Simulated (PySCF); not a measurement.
PySCF calculation with σ from GIAO-PBE0/pcSseg-1 and geometry from GFN2-xTB; no solvent model, equivalent nuclei averaged, no relativistic terms, a single conformation.

Chemical shifts δ = σref − σ; 1H (31.72 ppm), 13C (186.93 ppm) vs TMS, all at this level. Acid and N–H amide carbonyl carbons lie up to 10 ppm further downfield in solution (hydrogen bonding). Shifts are as computed. Against solution values, carbons near 30 ppm lie about +3 ppm off and those near 130 ppm about +5 ppm; carbons on Cl a further +6 ppm. Of 1211 compounds with measured shifts, 218 miss one by over three times the rms of a fit or turn the order of signals round; such compounds aren't used in these exercises. Carbons bonded to Cl come out too deshielded. OH and NH positions are gas-phase values without hydrogen bonding to other molecules.

Q: Order these molecules by the shift of their most deshielded carbon-bound hydrogen, lowest δ first.
A. Cc1ccccc1-n1ccnn1
B. Clc1pcoc1-c1ccccc1
C. N[Si]([SiH3])([SiH3])C[SiH3]

A: C (0.44 ppm, hydrogen on an sp3 CH2 bonded to 2 Si), A (7.93 ppm, hydrogen on an aromatic CH next to a ring nitrogen), B (8.89 ppm, hydrogen on an aromatic CH).

Q: Order these molecules by the shift of their most deshielded carbon, lowest δ first.
A. N[Si]([SiH3])([SiH3])C[SiH3]
B. Clc1pcoc1-c1ccccc1
C. Cc1ccccc1-n1ccnn1
D. O=C(O)C(F)(F)C(F)(F)F

A: A (-1.3 ppm, sp3 CH2 bonded to 2 Si), C (141.0 ppm, aromatic carbon bearing nitrogen), D (164.2 ppm, carboxylic acid carbon), B (186.2 ppm, aromatic CH next to the ring oxygen).

Q: How many 13C and 1H signals does each give (equivalence by symmetry and fast rotation, but not about amide C–N or C=N bonds)? `N[Si]([SiH3])([SiH3])C[SiH3]`, `O=C(O)C(F)(F)C(F)(F)F`, `Cc1ccccc1-n1ccnn1`, `Clc1pcoc1-c1ccccc1`

A: N[Si]([SiH3])([SiH3])C[SiH3]: 1 C, 4 H; O=C(O)C(F)(F)C(F)(F)F: 3 C, 1 H; Cc1ccccc1-n1ccnn1: 9 C, 7 H; Clc1pcoc1-c1ccccc1: 7 C, 4 H.

Cost: 4 timed runs behind this (PBE0/pcSseg-1 NMR shielding; inputs of 11 to 21 atoms) needed 19 s to 5.7 min of wall time each, on one thread of Arm Neoverse V1 or Intel Xeon at 2.5 GHz (where recorded). Some hosts were shared with other jobs.
